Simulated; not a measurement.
One group Y is varied and pulled off as a radical: football cage [(HSn)11(YSn)O14(OH)6]2+, five-coordinate site. All species are isolated molecules in the gas phase. Each species was relaxed from one start; no search for lower structures was made at this level. In the def2 sets, heavy atoms carry core potentials. Strings in code marks are SMILES.

These are B3LYP-D3(BJ)/def2-SVP // PBE-D3(BJ)/def2-SVP values and carry that method's errors. All candidates: charge +2, multiplicity 1. B3LYP has the VWN-RPA correlation part, as in Gaussian.

```json
{
 "LUMO": "-7.66 eV",
 "HOMO–LUMO gap": "5.17 eV",
 "HOMO": "-12.83 eV"
}
```

Problem. Which member has these values?
A. football cage [(HSn)11(n-butylSn)O14(OH)6]2+, five-coordinate site
B. football cage [(HSn)11(tert-butylSn)O14(OH)6]2+, five-coordinate site
C. football cage [(HSn)11(isopropylSn)O14(OH)6]2+, five-coordinate site
D. football cage [(HSn)11(vinylSn)O14(OH)6]2+, five-coordinate site

Solution. D, football cage [(HSn)11(vinylSn)O14(OH)6]2+, five-coordinate site. The others give football cage [(HSn)11(tert-butylSn)O14(OH)6]2+, five-coordinate site: -7.57 eV, 4.72 eV, -12.30 eV; football cage [(HSn)11(isopropylSn)O14(OH)6]2+, five-coordinate site: -7.60 eV, 4.96 eV, -12.56 eV; football cage [(HSn)11(n-butylSn)O14(OH)6]2+, five-coordinate site: -7.60 eV, 5.03 eV, -12.62 eV
